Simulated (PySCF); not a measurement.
# ECD: `CC[C@H]1C(=O)O[C@]1(C)F`, C₆H₉FO₂

Molfile (atoms numbered from 1):
```
C6H9FO2
     RDKit          3D

 18 18  0  0  0  0  0  0  0  0999 V2000
    2.3319   -0.6347   -0.3063 C   0  0  0  0  0  0  0  0  0  0  0  0
    0.8661   -0.7549    0.0950 C   0  0  0  0  0  0  0  0  0  0  0  0
    0.2124    0.6207    0.1094 C   0  0  1  0  0  0  0  0  0  0  0  0
   -0.1283    1.2382   -1.2378 C   0  0  0  0  0  0  0  0  0  0  0  0
    0.4460    1.4964   -2.2408 O   0  0  0  0  0  0  0  0  0  0  0  0
   -1.4575    1.3769   -0.9500 O   0  0  0  0  0  0  0  0  0  0  0  0
   -1.3101    0.7643    0.3341 C   0  0  1  0  0  0  0  0  0  0  0  0
   -2.1800   -0.4537    0.5310 C   0  0  0  0  0  0  0  0  0  0  0  0
   -1.5979    1.6860    1.3057 F   0  0  0  0  0  0  0  0  0  0  0  0
    2.7912   -1.6183   -0.3547 H   0  0  0  0  0  0  0  0  0  0  0  0
    2.4149   -0.1629   -1.2817 H   0  0  0  0  0  0  0  0  0  0  0  0
    2.8788   -0.0334    0.4159 H   0  0  0  0  0  0  0  0  0  0  0  0
    0.3491   -1.4035   -0.6150 H   0  0  0  0  0  0  0  0  0  0  0  0
    0.7830   -1.2012    1.0885 H   0  0  0  0  0  0  0  0  0  0  0  0
    0.7748    1.3059    0.7476 H   0  0  0  0  0  0  0  0  0  0  0  0
   -3.2213   -0.1406    0.5460 H   0  0  0  0  0  0  0  0  0  0  0  0
   -2.0294   -1.1546   -0.2839 H   0  0  0  0  0  0  0  0  0  0  0  0
   -1.9325   -0.9242    1.4788 H   0  0  0  0  0  0  0  0  0  0  0  0
  1  2  1  0
  2  3  1  0
  3  4  1  0
  4  5  2  0
  4  6  1  0
  6  7  1  0
  7  8  1  0
  7  9  1  1
  7  3  1  0
  1 10  1  0
  1 11  1  0
  1 12  1  0
  2 13  1  0
  2 14  1  0
  3 15  1  1
  8 16  1  0
  8 17  1  0
  8 18  1  0
M  END
```

The calculation used TDDFT wB97X-D/def2-SVPD circular dichroism and optical rotation, one conformer, gas phase in PySCF 2.14.0. Geometry: GFN2-xTB.

The molecule is flexible and this is one conformer; a measurement averages over conformers. States above about 10.2 eV (minus the energy of the highest occupied orbital) lie near or above the ionisation threshold and depend on the basis.

**Question.** What are the CIP labels of the stereocentres?

**Answer.** C3 S, C7 R.

**Question.** List the lowest 16 singlet excitations with oscillator and rotatory strengths.

**Answer.** Rotatory strengths R in 10⁻⁴⁰ esu² cm², velocity form and length form (origin at the centre of mass); f in length form.
| state | E (eV) | λ (nm) | f | R (velocity) | R (length) | main |
| --- | --- | --- | --- | --- | --- | --- |
| 1 | 5.89 | 211 | 0.0008 | -3.2 | -3.4 | HOMO→LUMO 0.84, HOMO→LUMO+1 0.09 |
| 2 | 8.07 | 154 | 0.020 | +19.3 | +20.0 | HOMO−1→LUMO 0.76, HOMO−2→LUMO 0.12 |
| 3 | 8.40 | 148 | 0.029 | +15.0 | +13.3 | HOMO→LUMO+1 0.56, HOMO→LUMO+3 0.17 |
| 4 | 8.59 | 144 | 0.106 | -6.9 | -7.8 | HOMO−2→LUMO 0.64, HOMO−1→LUMO 0.10 |
| 5 | 9.06 | 137 | 0.017 | +29.0 | +29.6 | HOMO−4→LUMO 0.34, HOMO−5→LUMO 0.23 |
| 6 | 9.11 | 136 | 0.008 | -4.4 | -4.6 | HOMO→LUMO+2 0.28, HOMO→LUMO+3 0.28 |
| 7 | 9.28 | 134 | 0.036 | +33.0 | +33.3 | HOMO−3→LUMO 0.79, HOMO−4→LUMO 0.10 |
| 8 | 9.34 | 133 | 0.024 | -12.0 | -12.0 | HOMO→LUMO+3 0.38, HOMO→LUMO+2 0.30 |
| 9 | 9.42 | 132 | 0.014 | -45.0 | -45.0 | HOMO→LUMO+4 0.46, HOMO−1→LUMO+1 0.22 |
| 10 | 9.47 | 131 | 0.012 | +28.8 | +28.6 | HOMO−1→LUMO+1 0.49, HOMO→LUMO+4 0.18 |
| 11 | 9.78 | 127 | 0.003 | +5.0 | +4.5 | HOMO−2→LUMO+1 0.41, HOMO−4→LUMO 0.10 |
| 12 | 9.84 | 126 | 0.011 | -32.3 | -31.9 | HOMO−2→LUMO+1 0.23, HOMO−4→LUMO 0.20 |
| 13 | 10.01 | 124 | 0.009 | +10.7 | +10.0 | HOMO→LUMO+5 0.27, HOMO→LUMO+2 0.17 |
| 14 | 10.09 | 123 | 0.025 | -25.9 | -25.7 | HOMO−1→LUMO+2 0.38, HOMO−1→LUMO+6 0.10 |
| 15 | 10.17 | 122 | 0.011 | -9.4 | -9.3 | HOMO−3→LUMO+1 0.48, HOMO−3→LUMO+2 0.17 |
| 16 | 10.24 | 121 | 0.027 | +23.1 | +23.5 | HOMO−1→LUMO+3 0.28, HOMO→LUMO+7 0.20 |

Among the states computed, the strongest CD band (largest |R|) is state 9. The largest dissymmetry factor in size, g = 4R/(D+G), with D and G the electric and magnetic dipole strengths, is -0.045 for state 9 (velocity form, f = 0.014), among bands with |R| over 0.5. The mirror image has the same energies and oscillator strengths and all R with the opposite sign.

The PySCF run behind this (18 atoms in its input) took 2.6 min (wall time) on one thread of Intel Xeon Platinum 8259CL, with a peak memory of 1.1 GiB. The host was shared, so the time is rough.
